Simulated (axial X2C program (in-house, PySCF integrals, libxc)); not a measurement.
# Curves of ICfI from open-shell CI on f9 s1

Computed with an axial X2C code built on PySCF integrals: two-component X2C with atomic mean-field Coulomb and Gaunt terms, basis I dyall-v3z, Cf dyall-v3z (cores contracted in-house). Orbitals come from Hartree–Fock averaged over the configuration Cf f9 s1; CI then distributes these electrons over the f, s shells of Cf.

Scan along the symmetric stretch (R is each bond); masses I 126.904 u, Cf 251.080 u, I 126.904 u. Energies in cm⁻¹ from the lowest point; levels are followed by energy order within each Ω. Lowest level at 2.944 Å: 100% f9 s1.

| R (Å) | (1)Ω=8 | (1)Ω=7 | (1)Ω=6 | (1)Ω=5 | (1)Ω=4 |
| --- | --- | --- | --- | --- | --- |
| 2.738 | 3550 | 4242 | 4853 | 5309 | 5565 |
| 2.841 | 793 | 1479 | 2082 | 2535 | 2797 |
| 2.944 | 0 | 668 | 1251 | 1689 | 1948 |
| 3.062 | 799 | 1438 | 1990 | 2402 | 2649 |
| 3.180 | 2847 | 3451 | 3966 | 4348 | 4581 |
| 3.312 | 6093 | 6655 | 7127 | 7473 | 7686 |
| 3.474 | 10877 | 11386 | 11804 | 12108 | 12296 |

**Question.** Fit the curves (1)Ω=8, (1)Ω=7, (1)Ω=6, (1)Ω=5, (1)Ω=4 near their minima.

**Answer.** From the open-shell CI curves, Te from the lowest:

```
 level  Te (cm⁻¹)  Re (Å)  ωe (cm⁻¹)
(1)Ω=8          0   2.945      132.2
(1)Ω=7        668   2.946      131.5
(1)Ω=6       1250   2.948      130.7
(1)Ω=5       1687   2.950      130.1
(1)Ω=4       1946   2.950      129.7
```

Without dynamic correlation distances can be off by several hundredths of an Å (long for ionic bonds, short for multiple bonds) and the wavenumbers are rough.

The 5 lowest curves are shown; the next is (1)Ω=0, from 2036 cm⁻¹.

There is no dynamic correlation: spin–orbit spacings and, for f shells, spacings inside one term are the most reliable numbers, splittings between terms come out too wide, and energies between configurations are not reliable, so the lowest level need not be the ground state of the molecule. At most 4 roots were kept for each Ω > 0 (twice that for Ω = 0) within 2.2 eV of the lowest, so higher up levels can be missing between those listed; levels with Ω > 0 are doubly degenerate and listed once, Ω = 0 levels singly. The molecule was held linear; bending was not examined.

Run times: 9 timed runs behind this (inputs of 3 atoms) took 11 s to 3.8 min of wall time each (median 17 s), on one thread of Arm Neoverse V1. The hosts were shared with other jobs, which can slow a run.
